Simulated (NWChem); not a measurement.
```tsv
	SMILES	formula	geometry optimised at
A	[I][Zn][Cl]	ZnICl	PBE0/def2-SVP
B	[F][Sn][I]	SnIF, singlet	PBE0/def2-SVP
C	C(=C=CCl)C#C	C5H3Cl	PBE-D3(BJ)/def2-SVP
D	[SiH3][GaH2]	GaSiH5	PBE0/def2-SVP
```

**Question.** Rank by dipole moment, lowest first, as NWChem gives it at KT2/def2-SVP; def2 core potentials past Kr.

**Answer.** D (0.15 D), A (0.65 D), C (1.22 D), B (2.93 D)
